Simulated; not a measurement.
A geometry optimisation was started from the structure below. B2Br4, start arrangement: two monomers face to face.

```xyz
6

B      0.0000     0.0000    -1.3400
B      0.0000     0.0000     1.3400
Br     2.0400     0.0000    -1.3400
Br    -2.0400     0.0000    -1.3400
Br     0.0000     2.0400     1.3400
Br     0.0000    -2.0400     1.3400
```
Charge 0, spin multiplicity 1.

Calculation: PBE0-D3(BJ)/def2-TZVP, restricted.

After 9 energy evaluations the energy has fallen by 689.7 kJ/mol and the atoms rearrange to a network that is three-dimensional, 5 bonds (2 B with 3 neighbours, 4 Br with 1 neighbour), SMILES BrB(Br)B(Br)Br. Against the start: Newly counted as bonds: B1–B2 (2.68 → 1.67 Å). The end point (D2d): very flat minimum (lowest mode 19 cm⁻¹; its symmetry is not resolved).

Final geometry:
```xyz
6

B      0.0000     0.0000    -0.8351
B      0.0000     0.0000     0.8351
Br     1.6499     0.0000    -1.7758
Br    -1.6499     0.0000    -1.7758
Br     0.0000     1.6499     1.7758
Br     0.0000    -1.6499     1.7758
```

Bonds are judged by distance (1.2 times the sum of covalent radii, 1.32 for bridging hydrogen, 1.5 where pieces are held stiffly; atoms across a flat four-ring of two O, N, S or halogen bridges, and doubly bridged s-block atoms, are not joined).
